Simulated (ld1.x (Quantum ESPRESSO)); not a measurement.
Plane-wave convergence, RRKJ potential for Ga (Z = 31)

Ga, norm-conserving RRKJ (Kleinman–Bylander form), made with ld1.x (Quantum ESPRESSO) 7.5 (PBE, scalar-relativistic). Core [Ar], reference 3d10 4s2 4p1. Waves: 4s (bound): rc 1.55 bohr; 4p (bound): rc 2.00 bohr; 4f channel at 4.15 Ry: rc 1.95 bohr; 3d (bound): rc 0.75 bohr. Local part: the d channel. Core correction: none. rho0 = 0.01.

The pseudo-atom Hamiltonian at the reference potential is diagonalised in spherical Bessel functions j_l(qr) that vanish at 20 bohr, with q² up to the cutoff. All-electron valence levels (Ry): 4s -0.6577, 4p -0.1896, 3d -1.4078.

Task: How do the lowest levels (Ry) of each channel move with the cutoff, and are there ghosts?

Result:

| cutoff (Ry) | s #1 | s #2 | p #1 | p #2 | f #1 | f #2 | d #1 | Σ f·Δε (mRy) |
| --- | --- | --- | --- | --- | --- | --- | --- | --- |
| 8 | -0.6406 | -0.1728 | -0.1890 | 0.0240 | 0.1018 | 0.2253 | 0.0466 | 14575.5 |
| 25 | -19.3051 | -0.6507 | -0.1899 | 0.0238 | 0.1018 | 0.2253 | 0.0455 | 14543.8 |
| 50 | -39.0027 | -0.6576 | -8.3538 | -0.1896 | 0.1018 | 0.2253 | 0.0424 | 14498.6 |
| 100 | -50.0461 | -0.6577 | -20.3734 | -0.1896 | 0.1018 | 0.2253 | -0.1901 | 12173.2 |
| 180 | -53.0682 | -0.6577 | -25.5400 | -0.1896 | 0.1018 | 0.2253 | -1.0848 | 3226.9 |
| 400 | -53.2530 | -0.6577 | -26.2711 | -0.1896 | 0.1018 | 0.2253 | -1.4075 | 0.0 |

Result: ghost states, extra bound levels that the all-electron valence spectrum of the same l lacks: s at -724.5 eV, p at -357.4 eV (a true bound ghost makes a file unfit for plane-wave use); 10 mRy is reached at over 300 Ry and 1 mRy at over 300 Ry.

2 of 7 tests not solved or not reliable.

Run time: the calculation behind this took 1.4 s on one thread (processor not recorded).
